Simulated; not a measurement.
**Molecular dynamics of CH₅AlO₃**

Input:

```yaml
crystal:
  periodic: [false, false, false]
  atoms:
    - { symbol: Al, position_ang: [-1.3373, -0.7267, -0.6903] }
    - { symbol: O, position_ang: [0.2501, 0.6473, -0.1057] }
    - { symbol: C, position_ang: [1.4747, 0.79, 0.5505] }
    - { symbol: O, position_ang: [-0.6508, -0.4209, -2.1306] }
    - { symbol: H, position_ang: [0.0838, 0.2198, -1.3012] }
    - { symbol: O, position_ang: [-2.4068, -1.4057, 0.3346] }
    - { symbol: H, position_ang: [2.032, 1.6112, 0.0855] }
    - { symbol: H, position_ang: [1.3014, 1.0325, 1.6037] }
    - { symbol: H, position_ang: [2.0804, -0.1208, 0.4978] }
    - { symbol: H, position_ang: [-2.8275, -1.6267, 1.1557] }
magnetization:
  spin_polarized: true
basis:
  gaussian: { orbitals: "6-31G" }
hamiltonian:
  xc: pbe0
  dispersion: d4
md:
  timestep: 0.5
  n_steps: 150
  ensemble: nve
  temperature: 300.0
  initial_velocities: maxwell_boltzmann
  seed: 9471
```

Launched with:

```bash
$ dft run input.yaml --threads 1 --pin off --max-ram 2048MiB --backend cpu --events-out ev --progress --plain --runs-dir out
```

It starts from a rough guess of a transition structure, not a stationary point.

Output, in part (step lines, the closing report, with atoms numbered from 0):

```
md step     0: t =     0.00 fs  T =   300.0 K  F+E_penalty+E_count = -13843.01930198 eV  E_kin = 0.310224 eV  conserved = -13842.70907798 eV  (30 SCF iters)
md step     1: t =     0.50 fs  T =   295.9 K  F+E_penalty+E_count = -13843.01468537 eV  E_kin = 0.305986 eV  conserved = -13842.70869923 eV  (33 SCF iters)
md step     2: t =     1.00 fs  T =   283.3 K  F+E_penalty+E_count = -13843.00090590 eV  E_kin = 0.292955 eV  conserved = -13842.70795058 eV  (34 SCF iters)
md step     3: t =     1.50 fs  T =   272.9 K  F+E_penalty+E_count = -13842.98942668 eV  E_kin = 0.282236 eV  conserved = -13842.70719062 eV  (35 SCF iters)
md step     4: t =     2.00 fs  T =   275.9 K  F+E_penalty+E_count = -13842.99207030 eV  E_kin = 0.285345 eV  conserved = -13842.70672578 eV  (28 SCF iters)
md step     5: t =     2.50 fs  T =   299.1 K  F+E_penalty+E_count = -13843.01606524 eV  E_kin = 0.309311 eV  conserved = -13842.70675465 eV  (28 SCF iters)
md step     6: t =     3.00 fs  T =   341.9 K  F+E_penalty+E_count = -13843.06088059 eV  E_kin = 0.353570 eV  conserved = -13842.70731050 eV  (34 SCF iters)
md step     7: t =     3.50 fs  T =   396.0 K  F+E_penalty+E_count = -13843.11776390 eV  E_kin = 0.409542 eV  conserved = -13842.70822214 eV  (34 SCF iters)
[... lines left out ...]
Total energy: -13843.80730681 eV, -508.7505348556 hartree
Atom 0 at    -0.898685    -0.427191    -0.725903 Å, force    -1.316997    -1.506604    -1.228653 eV/Å
Atom 1 at     0.364973     0.095305     0.465569 Å, force    -1.450301    -0.772120    -2.465878 eV/Å
Atom 2 at     1.329744     1.019978     0.899844 Å, force     0.156896     0.692115     0.641244 eV/Å
Atom 3 at    -1.442947    -0.709377    -2.618956 Å, force    -0.211624    -0.656507    -0.078424 eV/Å
Atom 4 at    -1.948859    -1.248625    -3.438224 Å, force     2.226706     2.052549     3.924920 eV/Å
Atom 5 at    -2.175662    -1.248402     0.199058 Å, force    -0.634413     0.459202    -0.530680 eV/Å
Atom 6 at     1.759444     1.691050     0.146695 Å, force    -0.161109    -0.202686    -0.383362 eV/Å
Atom 7 at     0.868590     1.669818     1.658686 Å, force     0.042807    -0.029433    -0.008451 eV/Å
Atom 8 at     2.170994     0.512774     1.387728 Å, force    -0.128483    -0.244901    -0.124488 eV/Å
Atom 9 at    -3.112316    -1.423075    -0.087721 Å, force     1.476518     0.208386     0.253771 eV/Å
Dipole moment:     0.043944     0.289081    -0.305353 e Å
```

The steps, from the saved trajectory:

| time (fs) | T (K) | potential energy less start (eV) | conserved less start (meV/atom) |
| --- | --- | --- | --- |
| 0.0 | 300 | 0.000 | 0.00 |
| 2.5 | 299 | 0.003 | 0.23 |
| 5.0 | 501 | -0.208 | -0.02 |
| 7.5 | 532 | -0.239 | 0.12 |
| 10.0 | 755 | -0.468 | 0.22 |
| 12.5 | 1122 | -0.856 | -0.63 |
| 15.0 | 925 | -0.644 | 0.21 |
| 17.5 | 1153 | -0.883 | -0.01 |
| 20.0 | 1067 | -0.791 | 0.29 |
| 22.5 | 1619 | -1.375 | -1.04 |
| 25.0 | 1576 | -1.328 | -0.78 |
| 27.5 | 1458 | -1.196 | 0.19 |
| 30.0 | 1408 | -1.144 | 0.17 |
| 32.5 | 1523 | -1.272 | -0.78 |
| 35.0 | 1663 | -1.419 | -0.95 |
| 37.5 | 1545 | -1.286 | 0.21 |
| 40.0 | 2106 | -1.867 | -0.01 |
| 42.5 | 2237 | -1.997 | 0.56 |
| 45.0 | 2599 | -2.385 | -0.76 |
| 47.5 | 1929 | -1.680 | 0.44 |
| 50.0 | 2357 | -2.137 | -1.05 |
| 52.5 | 2125 | -1.890 | -0.27 |
| 55.0 | 2110 | -1.869 | 0.22 |
| 57.5 | 2290 | -2.060 | -0.13 |
| 60.0 | 2054 | -1.808 | 0.54 |
| 62.5 | 2079 | -1.848 | -0.79 |
| 65.0 | 1233 | -0.962 | 0.33 |
| 67.5 | 1442 | -1.191 | -0.97 |
| 70.0 | 1086 | -0.817 | -0.37 |
| 72.5 | 944 | -0.663 | 0.30 |
| 75.0 | 1063 | -0.788 | 0.10 |

The run went to its last step. The conserved energy stayed within 1.4 meV per atom of its start (net change 0.1 meV per atom), so the integration is sound. The system heated up, since it started high on the potential surface and ran downhill. A run of 0.075 ps of so small a system gives no equilibrium averages. The orbitals stay closed-shell, which can raise the energy where a bond breaks towards radicals; this wasn't checked here. Limits of this set-up: no polarisation functions.

The step under study would form O2–H5 and break Al1–O2, O4–H5. These pairs go: O2–H5 1.28 → 4.73 Å, Al1–O2 2.18 → 1.81 Å, O4–H5 1.28 → 1.10 Å. In the last frame they stand as before the step (other bonds may differ from the relaxed reactants and products). Also parted: Al1–H5 1.81 → 3.02 Å. It ends as one piece, CH5AlO3. Pairs count as bonded within 1.25 times the sum of covalent radii (0.12 Å more for H–H).

Last frame:

```xyz
10
Properties=species:S:1:pos:R:3
Al -0.899 -0.427 -0.726
O 0.365 0.095 0.466
C 1.330 1.020 0.900
O -1.443 -0.709 -2.619
H -1.949 -1.249 -3.438
O -2.176 -1.248 0.199
H 1.759 1.691 0.147
H 0.869 1.670 1.659
H 2.171 0.513 1.388
H -3.112 -1.423 -0.088
```

The run took 6.5 min on 1 thread of Intel(R) Xeon(R) 6975P-C (Granite Rapids) (shared host), peak memory 0.2 GiB.
